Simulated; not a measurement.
Consider the ligand exchange at the Sn–N bond: `O=C=[N][SnH2][F]` + `OC(F)(F)F` → `[F][SnH2][O]C(F)(F)F` + `N=C=O`.

Computed with an electronic-structure code on PBE0-D4/def2-TZVP structures; ΔE is electronic, products minus reactants. CBS: MP2 limit from def2 TZ/QZ plus the TZ coupled-cluster correction, frozen cores. This one scheme is used for every species. DFT in def2-TZVPP. B3LYP here is the variant with VWN-RPA as its local correlation; programs differ in this. Elements past krypton have def2 core potentials. For Sn outer-core shells are correlated without core-valence functions, which leaves a few kJ/mol of doubt a bond. Each species was taken in one conformer, which may not be the lowest.

`O=C=[N][SnH2][F]`:

```xyz
7

O     1.336   -0.750   -2.596
C     1.125   -0.396   -1.507
N     0.985   -0.023   -0.371
Sn   -0.501    0.333    0.922
F    -1.832   -0.978    0.503
H     0.080   -0.026    2.468
H    -1.192    1.841    0.581
```

`OC(F)(F)F`:

```xyz
6

O    -0.730   -0.129    0.801
C     0.288    0.071   -0.049
F     0.568   -1.023   -0.771
F     1.358    0.401    0.648
F     0.032    1.050   -0.927
H    -1.516   -0.371    0.299
```

`[F][SnH2][O]C(F)(F)F`:

Cartesian coordinates in Å:
```
F -0.443 -0.072 -2.575
Sn 0.879 0.047 -1.207
O 0.004 -0.819 0.355
C -0.714 -0.146 1.230
F 0.051 0.515 2.122
F -1.511 -0.957 1.917
F -1.494 0.793 0.646
H 2.099 -1.046 -1.607
H 1.130 1.685 -0.880
```

`N=C=O`:

```xyz
4

N     0.006   -0.301   -0.704
C     0.264    0.161    0.382
O     0.648    0.588    1.391
H    -0.918   -0.448   -1.069
```

```json
{"level": "PBE-D4", "ΔE (eV)": "0.04"}
{"level": "PBE0-D4", "ΔE (eV)": "0.12"}
{"level": "B3LYP-D4", "ΔE (eV)": "0.05"}
{"level": "ωB97X-V", "ΔE (eV)": "0.08"}
{"level": "PBE", "ΔE (eV)": "0.05"}
{"level": "HF/def2-TZVPP", "ΔE (eV)": "0.25"}
{"level": "HF/CBS(def2)", "ΔE (eV)": "0.23"}
{"level": "MP2/CBS(def2)", "ΔE (eV)": "0.12"}
```

Task: What does CCSD(T)/CBS give? (An estimate is asked.)

Result: the program gave: +0.10 eV. The listed levels differ from it by -0.06, 0.02, -0.05, -0.02, -0.05, 0.15, 0.13, 0.02 eV.

Largest T1 diagnostic among the species: 0.018.

From PBE to PBE0 (25 % exact exchange), in def2-TZVPP and without D4, ΔE moves by +0.08 eV. In def2-TZVPP, CCSD(T) changes the Hartree–Fock value by −0.11 eV (the triples alone add −0.02 eV) and MP2 changes it by −0.09 eV.

CCSD(T)/CBS has its own doubt, a few kJ/mol and more with outer-core shells, so smaller differences from it don't rank the levels.

Wall-clock times of runs on species here (4 to 9 atoms): PBE-D4/def2-TZVPP single point (4 runs), 1.1 to 4.3 s each on 2 to 4 threads; PBE0-D4/def2-TZVPP single point (4 runs), 1.1 to 6.5 s each on 2 to 4 threads; B3LYP-D4/def2-TZVPP single point (4 runs), 1.5 to 9.5 s each on 2 to 4 threads; CCSD(T)/def2-TZVPP single point (4 runs), 3.2 to 52 s each on 2 to 4 threads, plus one NVIDIA H100 GPU for one of the runs; PBE0-D4/def2-TZVP relaxation (4 runs), 13 s to 2.4 min each on 2 to 4 threads, plus one NVIDIA H100 GPU for one of the runs; PBE0-D4/def2-TZVP vibrational analysis (3 runs), 16 to 60 s each on 2 to 4 threads. The processor was AMD EPYC 7R13 (where recorded). Some hosts and some GPUs were shared, so the times are rough. The program was a development build.
